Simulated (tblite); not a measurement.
C6H7O (doublet state).
SMILES with atom numbers: `[CH3:1][c:2]1[c:3][cH:4][c:5]([CH3:6])[o:7]1` (hydrogens: H8, H9, H10 on C1; H11 on C4; H12, H13, H14 on C6)

A start from a force field or distance geometry was refined with tblite, GFN2-xTB geometry optimisation, gas phase. Values at the start:

```json
{"coordinate": "C1–C2", "start": "1.486 Å"}
{"coordinate": "C1–H8", "start": "1.091 Å"}
{"coordinate": "C2–C3", "start": "1.378 Å"}
{"coordinate": "C2–O7", "start": "1.355 Å"}
{"coordinate": "C3–C4", "start": "1.426 Å"}
{"coordinate": "C4–C5", "start": "1.371 Å"}
{"coordinate": "C4–H11", "start": "1.081 Å"}
{"coordinate": "C5–C6", "start": "1.483 Å"}
{"coordinate": "C5–O7", "start": "1.367 Å"}
{"coordinate": "C6–H12", "start": "1.094 Å"}
{"coordinate": "C1–C2–C3", "start": "132.4°"}
{"coordinate": "C1–C2–O7", "start": "116.7°"}
{"coordinate": "C2–C3–C4", "start": "105.5°"}
{"coordinate": "C2–O7–C5", "start": "106.8°"}
{"coordinate": "C3–C2–O7", "start": "110.9°"}
{"coordinate": "C3–C4–C5", "start": "106.5°"}
{"coordinate": "C4–C5–C6", "start": "133.8°"}
{"coordinate": "C6–C5–O7", "start": "115.9°"}
```

Problem. How do these coordinates change at the GFN2-xTB level?

Solution. 
| coordinate | GFN2-xTB (Å or °) | change |
| --- | --- | --- |
| C2–C3 | 1.351 | -0.027 |
| C3–C4 | 1.408 | -0.018 |
| C4–H11 | 1.069 | -0.012 |
| C2–O7 | 1.367 | +0.012 |
| C5–O7 | 1.358 | -0.009 |
| C6–H12 | 1.086 | -0.008 |
| C4–C5 | 1.365 | -0.006 |
| C5–C6 | 1.487 | +0.004 |
| C1–H8 | 1.089 | -0.002 |
| C1–C2 | 1.484 | -0.002 |
| C2–C3–C4 | 109.4 | +3.9 |
| C3–C2–O7 | 107.8 | -3.1 |
| C4–C5–C6 | 131.3 | -2.5 |
| C6–C5–O7 | 118.2 | +2.3 |
| C1–C2–O7 | 119.0 | +2.3 |
| C3–C4–C5 | 104.5 | -2.0 |
| C2–O7–C5 | 107.7 | +0.9 |
| C1–C2–C3 | 133.2 | +0.8 |

The energy falls by 1.8 kcal/mol over 20 L-BFGS steps, the largest force on an atom goes from 2.07 to 0.008 eV/Å, and the atoms move by 0.046 Å rms after alignment. The bond that changes most is C2–C3 (ends: carbon bonded to 2 C and O; carbon bonded to 2 C), which shortens by 0.027 Å. Bonds longer at the end by more than 0.005 Å: 2 of 14; shorter: 7. Rotational constants go from 6468, 2176, 1662 to 6760, 2136, 1656 MHz.

Its GFN2-xTB frequencies are all real (lowest 48 cm⁻¹). 2 starts were optimised and ended at 0.00 and 0.23 kcal/mol (GFN2-xTB); the lowest of these is shown.

These are computed values.

Wall-clock times with 14 atoms in the input: GFN2-xTB geometry optimisation, 0.1 s; GFN2-xTB harmonic vibrations run, 0.34 s. They ran on one thread of Arm Neoverse V1. Each time covers all that its run computed. The hosts were shared, so the times are rough.
